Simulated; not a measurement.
Tc4+, 39 electrons, occupied as [Kr] 4d2 4f1 (not the ground configuration).

Calculated with a radial shooting solver on a logarithmic mesh with Libxc functionals: scalar-relativistic Kohn-Sham, LDA (Slater exchange, Perdew-Wang correlation), spin-polarised, spherical densities, finite nucleus; open shells are filled with parallel spins first (spin-orbit coupling, left out, can overturn this in heavy ions); Fermi nuclear charge, rms radius 4.4112 fm.

Energy parts (eV):
total: -116372.094
kinetic: 120132.660
electron-nucleus: -278514.437
Hartree: 45332.224
exchange-correlation: -3322.541

Orbitals (lengths in bohr, moments of r in powers of bohr):
orbital,occ.,eigenvalue (eV),<r^2>
1s down,1,-20894.56,0.001590
1s up,1,-20894.56,0.001590
2s up,1,-3029.435,0.02643
2s down,1,-3029.094,0.02643
2p up,3,-2719.109,0.02079
2p down,3,-2718.844,0.02078
3s up,1,-571.8119,0.1982
3s down,1,-571.5515,0.1981
3p up,3,-469.9614,0.2019
3p down,3,-469.6777,0.2018
3d up,5,-304.7139,0.1907
3d down,5,-304.3395,0.1904
4s up,1,-125.4408,1.214
4s down,1,-123.6107,1.207
4p up,3,-96.6323,1.454
4p down,3,-94.6757,1.445
4d up,2,-54.5836,2.283
4d down,0,-52.4384,2.276
5s up,0,-41.4924,6.270
5s down,0,-39.5429,6.407
5p up,0,-33.6942,7.984
5p down,0,-31.9409,8.261
4f up,1,-21.5234,8.031
4f down,0,-19.7234,8.989

The highest occupied level is 4f up at -21.523 eV. The configuration is held as typed, so some empty levels lie below it. Summed over all electrons, <r^2> = 27.41 bohr^2, which gives a Langevin (diamagnetic) susceptibility term of -21.7 x 10^-6 cm^3/mol. The density falls to 0.001 e/bohr^3 at r = 3.76 bohr.

Timing: the calculation behind this needed 0.2 s of wall time on one thread (processor not recorded).
